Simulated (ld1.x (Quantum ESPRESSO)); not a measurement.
**Er: TM pseudisation with PBE, scalar-relativistic reference atom.**

ld1.x (Quantum ESPRESSO) 7.5 was run on this input:

```
&input
   title='Er', zed=68., rel=1, dft='PBE', iswitch=3,
   config='[Xe] 4f12 5d0 6s2 6p0',
   nld=4, rlderiv=3.10, eminld=-6.0, emaxld=5.0, deld=0.02
 /
 &inputp
   pseudotype=2, tm=.true., lloc=0,
   nlcc=.true., new_core_ps=.true., rcore=1.00,
   file_pseudopw='Er.UPF', file_wfcaegen='ae.wfc', file_wfcncgen='nc.wfc', file_beta='beta', file_chi='chi'
 /
4
5P  2  1   6.00   0.00  2.05  2.05  0.0
5D  3  2   0.00   0.00  2.85  2.85  0.0
4F  4  3  12.00   0.00  1.25  1.25  0.0
5S  1  0   2.00   0.00  1.95  1.95  0.0
 &test
   configts(1)='4f12 5s2 5p6 5d0 6s2 6p0'
 /
```

Command:

```bash
ld1.x < Er.in > Er.out
```

Output (shortened: banner, matrices, multipoles, cross overlaps and the repeated all-electron block are left out):

```
[... start of the log left out ...]
       r > 1.01 : true rho core
      Core charge pseudized with two Bessel functions
      Integrated core pseudo-charge :  16.35

      Wfc   5P  rcut= 2.025  Using Troullier-Martins method

      Wfc   5D  rcut= 2.873  Using Troullier-Martins method

      Wfc   4F  rcut= 1.259  Using Troullier-Martins method

     ------------------- End of pseudopotential generation -------------------

     Computing logarithmic derivative in   3.11666

       Warning: n=4, l=3 expected 0 nodes, found 1
       Setting wfc to zero for this iteration
       (This warning will only be printed once per wavefunction)

       Warning: n=1, l=0 expected 0 nodes, found 1
       Setting wfc to zero for this iteration
       (This warning will only be printed once per wavefunction)

       Warning: n=2, l=1 expected 0 nodes, found 1
       Setting wfc to zero for this iteration
       (This warning will only be printed once per wavefunction)

       Warning: n=2, l=0 expected 1 nodes, found 0
       Setting wfc to zero for this iteration
       (This warning will only be printed once per wavefunction)

 %%%%%%%%%%%%%%%%%%%%%%%%%%%%%%%%%%%%%%%%%%%%%%%%%%%%%%%%%%%%%%%%%%%%%%%%%%%%%%
     Error in routine run_pseudo (1):
     Errors in PS-KS equation
 %%%%%%%%%%%%%%%%%%%%%%%%%%%%%%%%%%%%%%%%%%%%%%%%%%%%%%%%%%%%%%%%%%%%%%%%%%%%%%

     stopping ...
```

The run stopped because the pseudo-atom solver did not find the valence states with the expected number of nodes, which is the usual sign of a ghost state.

The run took about 0.77 s on one core of a shared server CPU.
